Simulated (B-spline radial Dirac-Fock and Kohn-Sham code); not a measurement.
**K-shell conversion coefficients of Rf against transition energy**

These are calculated numbers from an atomic code on a B-spline grid; the model is a Dirac-Hartree-Slater potential of the neutral atom with a Latter tail (no hole, which puts coefficients of high multipoles low close above an edge), finite nucleus with surface currents. Subshells within 1 keV of threshold and pair formation are left out.

```
energy (keV)       E2       E3      E5      M2      M4      M5
         200    0.120    0.158   0.200    18.2    21.8    20.0
         300   0.0903    0.202   0.791    5.21    13.7    22.0
         372   0.0687    0.164   0.716    2.72    7.74    13.2
         388   0.0648    0.156   0.684    2.40    6.86    11.8
         399   0.0624    0.151   0.661    2.21    6.32    10.9
         500   0.0449    0.109   0.463    1.14    3.20    5.45
         509   0.0438    0.106   0.449    1.08    3.03    5.15
         526   0.0417    0.100   0.422   0.985    2.74    4.64
         781   0.0225   0.0517   0.186   0.327   0.814    1.29
        1000   0.0151   0.0335   0.108   0.168   0.391   0.588
        1040   0.0142   0.0312  0.0992   0.152   0.349   0.520
        1220   0.0109   0.0234  0.0698   0.100   0.221   0.320
        2000  0.00466  0.00952  0.0241  0.0286  0.0584  0.0786
        2120  0.00420  0.00854  0.0213  0.0248  0.0503  0.0672
        2140  0.00413  0.00840  0.0209  0.0242  0.0491  0.0656
```

Q: How fast do they fall between 2000 and 2140 keV?

A: As powers of the energy: E2 E^-1.77, E3 E^-1.85, E5 E^-2.10, M2 E^-2.49, M4 E^-2.56, M5 E^-2.68. Within one type (E or M) the higher multipoles fall faster.
